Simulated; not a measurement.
Gas-phase electronic energies from the program, PBE0-D4/def2-TZVP geometries. CCSD(T)/CBS adds triple-zeta CCSD(T) − MP2 to the extrapolated MP2 energy (def2 sets, frozen cores). This one scheme is used for every species. DFT in def2-TZVPP. HSE06 is defined as in plane-wave codes. Elements past krypton have def2 core potentials. For Te outer-core shells are correlated without core-valence functions, which leaves a few kJ/mol of doubt a bond.

`[SiH3]C1=NC1` + H₂Te → `[TeH]C1=NC1` + SiH₄  (substitution at a C–Si bond)

```
             level  ΔE (eV)
            B97M-V     0.25
          HSE06-D4     0.25
     CCSD/def2-SVP     0.37
SCS-MP2/def2-QZVPP     0.22
```

Problem. What does CCSD(T)/CBS give? (Best estimate.)

Solution. The calculation gave: +0.25 eV. The listed levels differ from it by 0.00, 0.00, 0.12, -0.03 eV.

Largest T1 diagnostic among the species: 0.012.

From BLYP to BHLYP (50 % exact exchange), in def2-TZVPP and without D4, ΔE moves by +0.11 eV. At CCSD(T), def2-SVP lies +0.08 eV from the extrapolated value and def2-TZVPP +0.01 eV. Leaving LDA and LC-ωPBE aside and taking each functional with its dispersion term where it has one, the values, not all of them listed here, spread over 0.14 eV, from revPBE-D4 to ωB97M-V. LDA lies +0.03 eV from PBE without D4.

CCSD(T)/CBS has its own doubt, a few kJ/mol and more with outer-core shells, so smaller differences from it don't rank the levels.

Wall times of runs on species here (3 to 9 atoms): HSE06-D4/def2-TZVPP single point, 0.35 s; revPBE-D4/def2-TZVPP single point (4 runs), 0.3 to 1.8 s each; PBE0-D4/def2-TZVP relaxation (4 runs), 1.4 to 23 s each; PBE0-D4/def2-TZVP vibrational analysis (4 runs), 1.5 to 93 s each. They ran on 2 threads of Intel Xeon 6975P-C or Intel Xeon at 2.6 GHz (where recorded). Some hosts were shared with other jobs. The program was a development build.
